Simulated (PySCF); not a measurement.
# The first ionisation energy along the 6p block

Calculated with PySCF 2.14 from differences of total energies of unrestricted determinants, without spin-orbit coupling. Values in eV. The last column holds reference values (NIST; (s) semi-empirical, (t) theoretical, else measured). Unmarked ones compare directly (S terms, centres of terms, or small fine structure); those marked * lie between the lowest fine-structure levels and include a spin-orbit shift.

| element | configurations | SCS-MP2 (valence and next inner shell) | CCSD (valence and next inner shell) | PBE0 | r2SCAN | SCS-MP2 (valence) | CCSD(T) (valence) | reference |
| --- | --- | --- | --- | --- | --- | --- | --- | --- |
| Tl (def2-TZVPPD with the def2 core potential (60 electrons), ECP) | [Xe] 4f14 5d10 6s2 6p1 → [Xe] 4f14 5d10 6s2 | 5.175 | 5.269 | 5.438 | 5.498 | 5.157 | 5.234 | 5.464 |
| Pb (def2-TZVPPD with the def2 core potential (60 electrons), ECP) | [Xe] 4f14 5d10 6s2 6p2 → [Xe] 4f14 5d10 6s2 6p1 | 6.828 | 6.908 | 7.015 | 7.092 | 6.759 | 6.873 | 7.417 * |
| Bi (def2-TZVPPD with the def2 core potential (60 electrons), ECP) | [Xe] 4f14 5d10 6s2 6p3 → [Xe] 4f14 5d10 6s2 6p2 | 8.540 | 8.615 | 8.642 | 8.762 | 8.442 | 8.583 | 7.286 * |
| Po (def2-TZVPPD with the def2 core potential (60 electrons), ECP) | [Xe] 4f14 5d10 6s2 6p4 → [Xe] 4f14 5d10 6s2 6p3 | 7.978 | 8.034 | 8.283 | 8.244 | 7.923 | 8.013 | 8.418 * |
| At (def2-TZVPPD with the def2 core potential (60 electrons), ECP) | [Xe] 4f14 5d10 6s2 6p5 → [Xe] 4f14 5d10 6s2 6p4 | 9.749 | 9.742 | 9.961 | 9.920 | 9.659 | 9.723 | 9.318 * |
| Rn (def2-TZVPPD with the def2 core potential (60 electrons), ECP) | [Rn] → [Xe] 4f14 5d10 6s2 6p5 | 11.557 | 11.491 | 11.671 | 11.668 | 11.442 | 11.472 | 10.748 * |

For Pb, Bi, Po, At a determinant mixes LS terms or the coupling is close to jj, so these rows are model values.

"Valence" correlates the outer s and p shells and, in groups 3 to 12 and the f block, the outer d or f shell, open or full, or the next shell where the ion has no valence electron left; the wider scheme adds the next inner shell.
